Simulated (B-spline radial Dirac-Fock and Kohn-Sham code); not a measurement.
## Magnetic form factor of the 3d shell of Fm⁷⁷⁺

System: Fm⁷⁷⁺, configuration 1s2 2s2 2p6 3s2 3p6 3d5.

Input of the calculation (task.json; shells as n, l, electrons):

```json
{"items": [{
  "Z": 100,
  "q": 77,
  "cfg": [[1, 0, 2], [2, 0, 2], [2, 1, 6], [3, 0, 2], [3, 1, 6], [3, 2, 5]],
  "A": 257,
  "rrms": 5.8852,
  "do": ["scatter"],
  "s": [0.0, 0.05, 0.06, 0.07, 0.09, 0.11, 0.13, 0.16, 0.2, 0.24, 0.3, 0.37, 0.45, 0.56, 0.68, 0.84, 1.03, 1.27, 1.55, 1.91, 2.35, 2.88, 3.54],
  "pz": [0, 0.1, 0.2, 0.3, 0.4, 0.5, 0.6, 0.8, 1.0, 1.2, 1.4, 1.6, 1.8, 2.0, 2.5, 3.0, 4.0, 5.0, 7.0, 10.0, 15.0, 20.0, 30.0, 40.0, 60.0, 100.0],
  "hv_scatter": [1000, 2000, 5000, 20000, 30000, 50000, 200000, 500000]
}]}
```

Run with: `python xray_run.py task.json out`

Method: configuration-average Dirac-Fock orbitals. Computed with a radial B-spline solver. ⟨j_K⟩ is the integral of the 3d radial density with the spherical Bessel function j_K(4πsr), s = sin θ/λ.

```csv
s (Å⁻¹),⟨j0⟩,⟨j2⟩,⟨j4⟩
0,1.0000,0.0000,0.0000
0.05,0.9997,0.0001,0.0000
0.06,0.9996,0.0002,0.0000
0.07,0.9994,0.0002,0.0000
0.09,0.9991,0.0004,0.0000
0.11,0.9986,0.0006,0.0000
0.13,0.9980,0.0008,0.0000
0.16,0.9970,0.0012,0.0000
0.2,0.9953,0.0019,0.0000
0.24,0.9933,0.0027,0.0000
0.3,0.9895,0.0042,0.0000
0.37,0.9841,0.0063,0.0000
0.45,0.9766,0.0093,0.0000
0.56,0.9640,0.0143,0.0001
0.68,0.9474,0.0208,0.0002
0.84,0.9208,0.0311,0.0004
1.03,0.8833,0.0454,0.0009
1.27,0.8281,0.0660,0.0020
1.55,0.7549,0.0922,0.0042
```

Radial moments of the shell: ⟨r²⟩ = 0.01587, ⟨r⁴⟩ = 0.0004219, ⟨r⁶⟩ = 1.688e-05 in powers of bohr.
